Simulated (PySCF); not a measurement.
Cu(AsH3)(SeMe), CH6AsCuSe (singlet state).
Bonds: Cu1–As2, Cu1–Se6, Se6–C7. Hydrogens: H3, H4, H5 on As2; H8, H9, H10 on C7.

Method: PBE0-D3(BJ)/def2-SVP geometry optimisation, gas phase (PySCF); density fitting, grid level 1; the optimiser is geomeTRIC in internal coordinates, started from a GFN2-xTB structure with every atom displaced at random (about 0.03 Å).

Step 0: E = -171921.7210 eV
```
atom  x, y, z in Å  |  force x, y, z in eV/Å
Cu1     0.3518   -0.8788    0.1485   -0.160   0.231  -0.438
As2     0.3012   -0.8361    2.4624    0.493  -0.821  -0.900
H3      0.9934    0.1554    3.2723    0.719   1.067   0.419
H4      0.9277   -1.9730    3.2310   -0.094  -0.240  -0.044
H5     -0.9188   -0.7286    3.2606   -1.046  -0.094   0.425
Se6     0.2555   -0.8054   -2.1604    0.288  -0.706   0.408
C7     -0.3493    0.9978   -2.5153    0.243  -0.585   2.197
H8     -1.3253    1.1394   -2.1074   -1.099   0.166   0.458
H9     -0.4184    1.1410   -3.5369    0.091   0.349  -2.627
H10     0.3068    1.7116   -2.0504    0.565   0.633   0.101
```

**Question.** Estimate the geometry and energy of step 1. (The exact step hangs on the optimiser's Hessian estimate; all steps are aligned on step 0, rigid shifts and turns removed.)

**Answer.** E = -171921.9636 eV, largest force 0.362 eV/Å
```
atom  x, y, z in Å  |  force x, y, z in eV/Å
Cu1     0.3491   -0.8796    0.1376   -0.111   0.163  -0.131
As2     0.3172   -0.8329    2.4443    0.068   0.050   0.352
H3      1.0474    0.2470    3.2375   -0.114  -0.138  -0.191
H4      0.9090   -2.0047    3.2025   -0.029   0.026  -0.045
H5     -0.9807   -0.7632    3.2369    0.130  -0.004  -0.158
Se6     0.2674   -0.8439   -2.1333    0.048  -0.073   0.079
C7     -0.3547    0.9918   -2.4701   -0.107  -0.046   0.218
H8     -1.3631    1.1500   -2.0595    0.042  -0.017  -0.046
H9     -0.3947    1.1268   -3.5593    0.041   0.024  -0.002
H10     0.3278    1.7320   -2.0322    0.032   0.015  -0.076
```

The energy changes by -0.2427 eV. The first-order estimate −F·Δx gives -0.5082 eV and the mean of the old and new forces, exact on a quadratic surface, -0.2509 eV. The step makes an angle of 51° with the force vector and moves no atom by more than 0.112 Å.

What follows is the cost of the whole optimisation. Time: 79 s; peak memory 0.59 GiB. Hardware: one thread, Arm Neoverse V1 (aarch64), shared host.
